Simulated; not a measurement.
`BN([SiH3])CC` + `C=CS` → `C=CSCC` + `BN[SiH3]`  (substitution at a C–N bond)

Program: an electronic-structure code. Geometries: PBE0-D4/def2-TZVP. ΔE: electronic, gas phase. CBS: MP2 limit from def2 TZ/QZ plus the TZ coupled-cluster correction, frozen cores. This one scheme is used for every species. Functionals use def2-TZVPP. B3LYP here is the variant with VWN-RPA as its local correlation; programs differ in this. One conformer a species, not always the lowest.

| level | ΔE (kJ/mol) | difference from CCSD(T)/CBS |
| --- | --- | --- |
| PBE-D4 | -33.5 | -1.4 |
| r2SCAN-D4 | -35.0 | -2.9 |
| PBE0-D4 | -33.0 | -0.9 |
| B3LYP-D4 | -31.0 | 1.1 |
| ωB97X-V | -30.2 | 1.9 |
| ωB97M-V | -31.2 | 0.9 |
| B2PLYP | -32.8 | -0.7 |
| PBE | -34.2 | -2.1 |
| r2SCAN | -35.3 | -3.2 |
| PBE0 | -33.7 | -1.6 |
| B3LYP | -32.1 | 0.0 |
| HF/def2-TZVPP | -28.7 | 3.4 |
| MP2/def2-TZVPP | -34.1 | -2.0 |
| SCS-MP2/def2-TZVPP | -30.8 | 1.3 |
| CCSD/def2-TZVPP | -27.4 | 4.7 |
| CCSD(T)/def2-TZVPP | -28.6 | 3.5 |
| HF/def2-QZVPP | -28.5 | 3.6 |
| MP2/def2-QZVPP | -36.0 | -3.9 |
| SCS-MP2/def2-QZVPP | -32.7 | -0.6 |
| HF/CBS(def2) | -28.4 | 3.7 |
| MP2/CBS(def2) | -37.6 | -5.5 |
| CCSD/CBS(def2) | -30.9 | 1.2 |
| CCSD(T)/CBS | -32.1 | 0 |

Largest T1 diagnostic among the species: 0.012.

CCSD(T)/CBS has its own doubt, a few kJ/mol and more with outer-core shells, so smaller differences from it don't rank the levels.

Wall-clock times of runs on species here (7 to 15 atoms): PBE-D4/def2-TZVPP single point (4 runs), 0.7 to 12 s each on 2 to 4 threads, plus one NVIDIA H100 GPU for one of the runs; CCSD(T)/def2-QZVPP single point, 5.6 min on 4 threads. They ran on various AMD EPYC, Arm Neoverse and Intel Xeon processors. The hosts and some GPUs were shared with other jobs. The program was a development build.
